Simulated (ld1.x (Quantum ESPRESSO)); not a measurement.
## Cutoff test, nickel (Ni), RRKJ

```json
{
 "Element": "Ni (Z = 28)",
 "Generator": "ld1.x (Quantum ESPRESSO) 7.5",
 "Type": "norm-conserving RRKJ (Kleinman–Bylander form)",
 "Functional": "LDA (PZ)",
 "Relativity": "scalar-relativistic",
 "Frozen core": "[Ar]",
 "Valence charge": "10",
 "Reference configuration": "3d8 4s2 4p0",
 "Partial waves": "4s (bound): rc 2.35 bohr; 4p (bound, empty): rc 3.35 bohr; 3d (bound): rc 1.25 bohr",
 "Local potential": "the d channel",
 "Core correction": "a·sin(br)/r model core inside 1.20 bohr",
 "rho0": "0.001"
}
```

The pseudo-atom Hamiltonian at the reference potential is diagonalised in spherical Bessel functions j_l(qr) that vanish at 20 bohr, with q² up to the cutoff. All-electron valence levels (Ry): 4s -0.4311, 4p -0.0986, 3d -0.6716.

Question: How do the lowest levels (Ry) of each channel move with the cutoff, and are there ghosts?

Answer:

```
cutoff (Ry)      s #1     s #2    s #3     p #1     p #2    p #3     d #1    d #2    f #1  Σ f·Δε (mRy)
          8   -3.0713  -0.4212  0.0087  -0.0984   0.0497  0.1636   0.0644  0.1451  0.1143        5908.1
         21  -16.0250  -0.4303  0.0075  -0.0986   0.0491  0.0976   0.0639  0.1421  0.1143        5886.0
         50  -24.4187  -0.4312  0.0074  -6.8126  -0.0986  0.0497   0.0571  0.1073  0.1143        5829.9
         90  -25.6568  -0.4312  0.0074  -9.1574  -0.0986  0.0497  -0.5136  0.0664  0.1143        1264.4
        180  -25.6967  -0.4312  0.0074  -9.4171  -0.0986  0.0497  -0.6714  0.0661  0.1143           2.2
        350  -25.6985  -0.4312  0.0074  -9.4191  -0.0986  0.0497  -0.6716  0.0661  0.1143           0.0
        400  -25.6985  -0.4312  0.0074  -9.4191  -0.0986  0.0497  -0.6716  0.0661  0.1143           0.0
```

Result: ghost states, extra bound levels that the all-electron valence spectrum of the same l lacks: s at -349.6 eV, p at -128.2 eV (a true bound ghost makes a file unfit for plane-wave use); 10 mRy is reached at 160 Ry and 1 mRy at 260 Ry.

Its largest configuration-test error is -840 meV.

The calculation behind this needed 1.8 s of wall time on one thread (processor not recorded).
